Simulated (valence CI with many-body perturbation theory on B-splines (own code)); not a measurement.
# Forbidden lines of Db LXXV

Computed by configuration interaction combined with many-body perturbation theory (CI+MBPT): three valence electrons over a frozen Dirac-Fock core [Ar] 3d10, radial functions for each j: 11 s, 11 p, 10 d, 8 f, 5 g, 2 h, with the one-electron correlation potential Σ1 (screened to all orders), the two-electron term Σ2, the three-electron term Σ3, Breit, model QED; selected single and double excitations, second order for the rest, scaled by the run's own slope (own B-spline code, finite nucleus).

The last digits are not significant, and no measured levels were compared; by estimate large intervals hold to a few tenths of a per cent, small ones and those within an open d or f shell to about a per cent.

Lines 1 to 9 of 9 in falling wavelength, among levels below 21438 × 10³ cm⁻¹, chosen from the decays that carry over 1 % of a level's rate. Wavelengths and rates use the calculated energies. Electric multipoles are in the length gauge with retardation, E1 and E2 with the static RPA response of the core. M1 uses the relativistic operator with retardation. Weak lines are less certain than strong ones. Lines between different terms over intervals too small for the method are left out, as are lines whose strength nearly cancels. The highest levels of a list are the least certain.

Levels are named by their leading jj configuration (3d3/2^4 stands for four electrons in 3d with j = 3/2), which in mixed levels can hold well under half, so a name can repeat and another be missing. Letters in brackets count levels of one name in rising energy.

| λ vac (nm) | Upper | Lower | Type | A (s⁻¹) | Branch % |
| --- | --- | --- | --- | --- | --- |
| 1.962 | (4s 4p3/2 4d5/2) J=9/2 | (4s 4p1/2 4d5/2) J=7/2 | M1 | 1.16e+09 | 58.3 |
| 1.962 | (4s 4p3/2 4d5/2) J=9/2 | (4s 4p1/2 4d5/2) J=7/2 | E2 | 1.12e+08 | 5.6 |
| 1.926 | (4s 4p3/2 4d5/2) J=9/2 | (4s 4p1/2 4d5/2) J=5/2 [a] | E2 | 2.17e+08 | 10.9 |
| 1.877 | (4s^2 4p3/2) J=3/2 | (4s^2 4p1/2) J=1/2 | M1 | 1.19e+09 | 32.1 |
| 1.877 | (4s^2 4p3/2) J=3/2 | (4s^2 4p1/2) J=1/2 | E2 | 3.87e+08 | 10.4 |
| 1.127 | (4p1/2 4d3/2 4f5/2) J=9/2 | (4s 4p1/2 4f5/2) J=5/2 [a] | E2 | 3.14e+09 | 1.6 |
| 1.121 | (4s 4p1/2 4d3/2) J=5/2 | (4s^2 4p1/2) J=1/2 | E2 | 3.69e+09 | 3.1 |
| 1.109 | (4p1/2^2 4d3/2) J=3/2 | (4s 4p1/2^2) J=1/2 | E2 | 6.14e+09 | 1.7 |
| 0.9224 | (4s^2 4f5/2) J=5/2 | (4s^2 4p1/2) J=1/2 | E2 | 1.06e+10 | 1.0 |

The run behind this needed 1.7 min on one thread of AMD EPYC 7R43 (Zen 3). The host was shared, so the time is rough.
